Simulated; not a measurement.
A nudged elastic band was laid between two geometries of FH + H4Sn (7 atoms, charge 0, multiplicity 1).

Method: RKS PBE-D4/def2-TZVP.

```json
{"movable images": "5", "climbing image": "yes", "spring": "5.0 eV/Å²", "optimiser": "quadratic models (default)", "start path": "through a guess of the saddle point", "force threshold": "0.05 eV/Å", "iteration limit": "60", "end points": "relaxed"}
```

Image 0:

```xyz
7
Properties=species:S:1:pos:R:3
Sn -0.721 -0.460 -0.395
H 0.988 -0.489 -0.092
H -1.067 -1.814 -1.386
H -1.529 -0.576 1.108
H -1.097 1.003 -1.198
H 1.621 0.775 0.737
F 1.805 1.561 1.226
```

Image 6:

```xyz
7
Properties=species:S:1:pos:R:3
Sn -0.969 0.194 -0.429
H 2.248 -1.041 1.128
H -0.346 -1.025 -1.461
H -1.424 -0.374 1.124
H -2.139 1.204 -1.172
H 2.083 -0.340 0.905
F 0.547 1.382 -0.095
```

Problem. What changes between the two ends?

Solution. Bonds broken: Sn1–H2, H6–F7. Bonds formed: Sn1–F7, H2–H6. FH + H4Sn becomes FH3Sn + H2.

Problem. Give the energies along the band, and the barrier.

Solution. It converged. The highest image is number 3 of 0 to 6, 1.00 eV above the first end and 1.33 eV above the last; the last end lies 0.33 eV below the first. A vibrational analysis at the climbing image gives one clearly imaginary mode, 935i cm⁻¹: a first-order saddle point. The orbitals stay closed-shell, which can raise the energy where a bond breaks towards radicals; this wasn't checked here.

| image | path coordinate (Å) | energy (eV) | Sn1–H2 (Å) | H6–F7 (Å) | Sn1–F7 (Å) |
| --- | --- | --- | --- | --- | --- |
| 0 | 0.00 | 0.00 | 1.74 | 0.94 | 3.62 |
| 1 | 0.71 | 0.01 | 1.74 | 0.95 | 3.44 |
| 2 | 1.43 | 0.30 | 1.78 | 0.97 | 2.80 |
| 3 | 2.14 | 1.00 | 2.03 | 1.20 | 2.27 |
| 4 | 2.91 | 0.09 | 2.52 | 1.77 | 2.00 |
| 5 | 3.68 | -0.29 | 3.13 | 2.21 | 1.96 |
| 6 | 4.45 | -0.33 | 3.78 | 2.51 | 1.95 |

Problem. What is the geometry of the highest image?

Solution. 
```xyz
7
Properties=species:S:1:pos:R:3
Sn -0.579 -0.124 -0.210
H 1.251 -0.764 0.380
H -0.518 -1.424 -1.341
H -1.359 -0.516 1.261
H -1.214 1.263 -0.993
H 1.396 0.211 0.488
F 1.024 1.353 0.415
```

Problem. What are the harmonic wavenumbers there?

Solution. 935i, 59, 409, 542, 637, 659, 700, 749, 919, 1115, 1529, 1843, 1859, 1886, 1917 cm⁻¹.

Time of the run: 2 min on 2 threads of Intel(R) Xeon(R) Platinum 8259CL CPU @ 2.50GHz (Skylake/Cascade Lake), on a shared host, peak memory 0.18 GiB.
